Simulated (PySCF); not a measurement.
Molecule: SMILES C[CH2][GeH2][NH][GeH3], C₂H₁₁Ge₂N.

Cartesian coordinates in Å; atom numbers follow the order of the lines, from 1:
```xyz
16

C    -2.2890    0.3974   -0.2339
C    -1.5429   -0.2178    0.9421
Ge    0.0003   -1.2927    0.3855
N     1.1513   -0.3133   -0.6638
Ge    2.1942    1.0900   -0.1219
H    -1.6161    1.0118   -0.8535
H    -3.1170    1.0451    0.0959
H    -2.7203   -0.3760   -0.8900
H    -1.1628    0.5666    1.6186
H    -2.2051   -0.8567    1.5504
H     0.7867   -1.7748    1.6231
H    -0.4574   -2.4892   -0.4774
H     0.9998   -0.3873   -1.6645
H     2.6700    0.7661    1.3065
H     1.4339    2.4394   -0.0945
H     3.3914    1.2219   -1.0837
```

Geometry PBE0-D3(BJ)/def2-SVP throughout; GIAO in PySCF 2.14, gas phase, one conformer, non-relativistic; equivalent atoms averaged; basis pcSseg-1.

Q: How do the absolute shieldings σ depend on the functional? (a selection of nuclei; ppm; last column core-seconds on shared hosts with different chips, so compare them loosely; the GGAs took longer than the global hybrids here, which isn't the general rule, and the cause wasn't traced)

A: 
```
functional                    kind     C1     C2     Ge3     Ge5     N4  H14/H15/H16  H6/H7/H8  H9/H10    H13  core-s
        HF            Hartree–Fock  181.5  184.1  1544.4  1627.0  299.9        27.40     30.57   31.28  33.04      16
       LDA                     LDA  172.8  165.9  1269.4  1375.5  271.9        25.56     29.73   29.93  31.42      33
       PBE                     GGA  170.0  165.3  1309.0  1407.5  268.1        26.24     30.07   30.37  31.98      38
      BLYP                     GGA  164.5  158.9  1290.2  1391.9  261.1        26.46     30.20   30.52  32.11      38
      BP86                     GGA  169.4  164.7  1302.1  1400.4  266.8        26.26     30.12   30.42  32.01      37
      OPBE                     GGA  174.6  171.9  1337.0  1425.8  270.9        26.44     30.12   30.44  32.07      38
       KT2                     GGA  172.8  168.6  1369.5  1464.1  271.2        26.24     30.03   30.35  31.99      38
       KT3                     GGA  171.0  167.6  1372.0  1462.6  267.4        26.65     30.17   30.52  32.18      37
     B97-D                     GGA  167.9  163.3  1312.2  1408.3  263.5        26.50     30.23   30.56  32.13      37
     B3LYP           global hybrid  168.9  165.4  1342.9  1439.6  271.5        26.63     30.24   30.65  32.30      27
      PBE0           global hybrid  174.7  172.5  1374.2  1466.6  279.6        26.50     30.15   30.57  32.25      29
  mPW1PW91           global hybrid  173.7  171.5  1368.5  1459.6  278.0        26.58     30.20   30.62  32.28      26
      WP04           global hybrid  160.0  157.5  1339.5  1422.3  255.1        27.41     30.47   30.89  32.32      26
     B97-2           global hybrid  173.2  171.0  1368.7  1459.8  275.4        26.66     30.24   30.66  32.33      24
 BHandHLYP           global hybrid  174.2  173.1  1421.0  1511.7  284.0        26.90     30.31   30.84  32.55      23
 CAM-B3LYP  range-separated hybrid  173.2  170.7  1362.1  1458.7  280.7        26.63     30.21   30.66  32.36      35
   wB97X-D  range-separated hybrid  174.8  173.6  1376.0  1468.2  280.8        26.69     30.28   30.76  32.42      37
   LC-wPBE  range-separated hybrid  180.1  179.9  1382.4  1472.7  290.5        26.73     30.27   30.75  32.49      39
```

Q: Which nucleus among those listed moves most, in ppm?

A: Ge3 (germanium bonded to C, N, 2 H): from 1269.4 ppm with LDA to 1544.4 ppm with HF. The smallest spread is 0.84 ppm, at H6/H7/H8. Proton shifts span only some 12 ppm, so a few tenths of a ppm matter as much there as several ppm in carbon.

Relativistic effects, spin–orbit coupling among them, are left out; they matter for Ge and for the light atoms bonded to it.
